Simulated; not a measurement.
Reaction (redistribution): `OP[SiH3]` + `CB[SiH3]` → `[SiH3]P` + `CB(O)[SiH3]`

Calculated with an electronic-structure code (gas phase, PBE0-D4/def2-TZVP geometries, no zero-point term in ΔE). CBS: MP2 limit from def2 TZ/QZ plus the TZ coupled-cluster correction, frozen cores. This one scheme is used for every species. One conformer a species, not always the lowest.

```
      species  CCSD/def2-TZVPP energy (Eh)
   `OP[SiH3]`                   -708.07304
   `CB[SiH3]`                   -356.02976
    `[SiH3]P`                   -632.93800
`CB(O)[SiH3]`                   -431.23209
```

Problem. Work out ΔE.

Solution. ΔE = (-632.93800) + (-431.23209) − (-708.07304) − (-356.02976) = -0.06729 Eh = -176.7 kJ/mol. CCSD(T)/CBS gives -174.0 kJ/mol.

Largest T1 diagnostic among the species: 0.013.

Leaving LDA and LC-ωPBE aside and taking each functional with its dispersion term where it has one, the values, not all of them listed here, spread over 8.0 kJ/mol, from PBE-QIDH to BLYP-D4. LDA lies −10.4 kJ/mol from PBE without D4. At CCSD(T), def2-SVP lies −38.2 kJ/mol from the extrapolated value and def2-TZVPP −5.1 kJ/mol.

Wall-clock times of runs on species here (7 to 11 atoms): CCSD(T)/def2-SVP single point (4 runs), 1.1 to 5.5 s each; PBE0-D4/def2-TZVP vibrational analysis (4 runs), 71 s to 3.1 min each. They ran on 2 threads of Intel Xeon Platinum 8259CL or Intel Xeon at 2.6 GHz (where recorded). Some hosts were shared with other jobs. The program was a development build.
